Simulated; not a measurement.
The first iterations of a band of C2H3SSi (7 atoms, charge -1, multiplicity 1).

Computed with RKS B3LYP-D4/def2-SVP.

- movable images: 9
- climbing image: yes
- spring: 5.0 eV/Å²
- optimiser: quadratic models (default)
- start path: through a guess of the saddle point
- force threshold: 0.05 eV/Å
- iteration limit: 60
- end points: relaxed

Initial state:

```xyz
7
Properties=species:S:1:pos:R:3
C 0.274 1.118 0.233
C -0.215 -0.267 0.109
Si -0.318 -1.780 -0.501
S -0.968 -3.683 -0.696
H 0.115 1.747 -0.672
H -0.246 1.659 1.055
H 1.358 1.205 0.472
```

Final state:

```xyz
7
Properties=species:S:1:pos:R:3
C 0.582 1.135 0.077
C -0.239 0.071 0.056
Si 0.376 -1.738 -0.390
S -1.327 -2.878 -0.211
H 0.260 2.158 0.327
H -1.303 0.231 0.306
H 1.651 1.021 -0.165
```

| iteration | highest image above the first end (eV) | largest band force component (eV/Å) |
| --- | --- | --- |
| 1 | 4.250 | 17.462 |
| 2 | 2.474 | 3.358 |
| 3 | 2.005 | 1.976 |
| 4 | 1.674 | 1.779 |
| 5 | 1.709 | 1.810 |
| 6 | 1.679 | 1.487 |
| 7 | 1.629 | 0.586 |
| 8 | 1.573 | 0.691 |
| 9 | 1.641 | 0.492 |
| 10 | 1.625 | 0.212 |
| 11 | 1.621 | 0.092 |

Problem. Does the band converge within its limit, and where does its top end?

Solution. The run converged. It ended after 33 iterations with the highest image 1.530 eV above the first end. Neighbouring images differ by up to 1.4 eV, so the band resolves the path poorly. A vibrational analysis at the climbing image gives one clearly imaginary mode, 1279i cm⁻¹: a first-order saddle point. The orbitals stay closed-shell, which can raise the energy where a bond breaks towards radicals; this wasn't checked here. Limits of this set-up: an anion without diffuse functions.

Run time: 11 min on 1 thread of Arm Neoverse V2, on a shared host, peak memory 0.15 GiB.
